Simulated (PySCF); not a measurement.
**Telling isomers of C4H9N3Si apart by NMR**

- coordinates at the GFN2-xTB level
- PBE0/pcSseg-1 with gauge-including orbitals
- code: PySCF 2.14
- non-relativistic, fast rotation and ring inversion assumed for equivalent nuclei, no solvent model, one computed conformer

Shifts are taken against calculated references (same method and geometry level): $^{1}$H (31.72 ppm) and $^{13}$C (186.93 ppm) against TMS. Where no couplings were computed, multiplicities follow the n + 1 count of equivalent neighbours, and m marks all less simple cases (inequivalent or close neighbours, rings, F or P nearby). Shifts are as computed. Against solution values, carbons near 30 ppm lie about +3 ppm off and those near 130 ppm about +5 ppm. Of 1211 compounds with measured shifts, 218 miss one by over three times the rms of a fit or turn the order of signals round; such compounds aren't used in these exercises.

(1) Tabulate the signals of `C[SiH](C)n1nccn1`, `CCc1cnn([SiH3])n1`, `C[SiH](C)n1ccnn1` and their relative energies.

(2) What is the quickest way to tell CCc1cnn([SiH3])n1 from C[SiH](C)n1ccnn1?

(3) What is the quickest way to tell C[SiH](C)n1nccn1 from CCc1cnn([SiH3])n1?

(4) What is the quickest way to tell C[SiH](C)n1nccn1 from C[SiH](C)n1ccnn1?

Answers

(1) 
```json
{"SMILES": "C[SiH](C)n1nccn1", "carbon types": "2×CH 2×CH3", "δC": "140.7, -0.9", "δH": "7.89 (s, 2H), 5.68 (sept, 1H), 0.50 (d, 6H)", "E rel. (kcal/mol)": "0.0"}
{"SMILES": "CCc1cnn([SiH3])n1", "carbon types": "1×C 1×CH 1×CH2 1×CH3", "δC": "158.9, 141.4, 23.7, 20.3", "δH": "7.74 (s, 1H), 5.27 (s, 3H), 2.87 (q, 2H), 1.27 (t, 3H)", "E rel. (kcal/mol)": "19.0"}
{"SMILES": "C[SiH](C)n1ccnn1", "carbon types": "2×CH 2×CH3", "δC": "136.2, 133.7, -0.4", "δH": "7.83 (m, 1H), 7.69 (m, 1H), 5.51 (sept, 1H), 0.60 (d, 6H)", "E rel. (kcal/mol)": "3.9"}
```

Energies are electronic energies at PBE0/pcSseg-1 on these geometries, without zero-point or thermal terms, each for the one conformer computed, which needn't be the lowest.

(2) Count the carbon signals: 4 against 3. The first has a substituted aromatic carbon next to a ring nitrogen (C) at 158.9 ppm, the second a methyl carbon bonded to Si (CH3) at -0.4 ppm. Their most deshielded carbons lie at 158.9 and 136.2 ppm.

(3) Count the carbon signals: 2 against 4. The first has a methyl carbon bonded to Si (CH3) at -0.9 ppm, the second a substituted aromatic carbon next to a ring nitrogen (C) at 158.9 ppm. Their most deshielded carbons lie at 140.7 and 158.9 ppm.

(4) Count the carbon signals: 2 against 3. The first has an aromatic CH next to a ring nitrogen at 140.7 ppm, the second an aromatic CH next to a ring nitrogen at 133.7 ppm. Their most deshielded carbons lie at 140.7 and 136.2 ppm.

Run times: 3 timed runs behind this (PBE0/pcSseg-1 NMR shielding; inputs of 17 atoms) took 34 to 78 s of wall time each, on one thread of Arm Neoverse V1 or Arm Neoverse V2 (where recorded). Some hosts were shared with other jobs, which can slow a run.
